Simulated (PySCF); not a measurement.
Run record: geometry optimisation, `C=C[C@]12CC[C@](CC)(C1)C2`.

Computed with PBE0-D3(BJ)/def2-SVP geometry optimisation, gas phase (PySCF 2.14.0). Start geometry: GFN2-xTB. The input is one job of a driver script: a line of settings, then coordinates in Å.

Command:
```bash
OMP_NUM_THREADS=1 python probes_run.py task.json out
```

Input:
```
{"job": {"xc": "PBE0", "basis": "def2-SVP", "d3": "d3bj", "grid": 1, "kind": "geom"}, "charge": 0, "multiplicity": 1}
C      3.163013     1.366370     0.654389
C      2.554255     0.860012    -0.403052
C      1.214818     0.230197    -0.376842
C      1.139115    -1.268199    -0.719211
C     -0.386228    -1.472280    -0.600240
C     -0.799818    -0.041782    -0.229351
C     -2.268161     0.262486    -0.023162
C     -2.849080    -0.444778     1.197168
C      0.045130     0.775991    -1.225616
C      0.261746     0.314765     0.829706
H      2.704262     1.349475     1.628808
H      4.140752     1.813560     0.594400
H      3.031426     0.879621    -1.375629
H      1.702308    -1.871397    -0.007332
H      1.516083    -1.473570    -1.720950
H     -0.839994    -1.795162    -1.537203
H     -0.644592    -2.191486     0.175449
H     -2.387688     1.342247     0.099286
H     -2.822072    -0.031608    -0.918732
H     -3.885241    -0.150834     1.347522
H     -2.285659    -0.183183     2.089565
H     -2.815597    -1.523929     1.071923
H     -0.089422     1.849950    -1.121174
H      0.006470     0.490022    -2.274958
H      0.152657     1.325448     1.214853
H      0.420470    -0.389323     1.643659
```

Output:
```
step   0  E = -389.92353698  max force = 0.012071
step   1  E = -389.92625447  max force = 0.002137
step   2  E = -389.92629984  max force = 0.000476
step   3  E = -389.92631354  max force = 0.000704
step   4  E = -389.92632548  max force = 0.000676
step   5  E = -389.92632376  max force = 0.000927
step   6  E = -389.92633144  max force = 0.000277
optimisation converged
```

Energies in Eh; «max force» is the largest Cartesian gradient component in Eh/bohr.

**Question.** Give the first gradient maximum in eV/Å.

**Answer.** With 1 Eh/bohr = 51.422 eV/Å, 0.621 eV/Å.

**Question.** How much energy does the optimisation release, in kcal/mol?

**Answer.** E(step 0) − E(last step) = 0.002794 Eh, which is 1.8 kcal/mol.

In short: final energy -389.92633 Eh after 6 steps; dipole 0.47 D.

**Question.** Estimate the wall time. Hardware: one thread, Arm Neoverse V2, no GPU (shared host).

**Answer.** About 2.8 min.
Labels such as C1 count atoms from 1, the log's own numbers from 0.
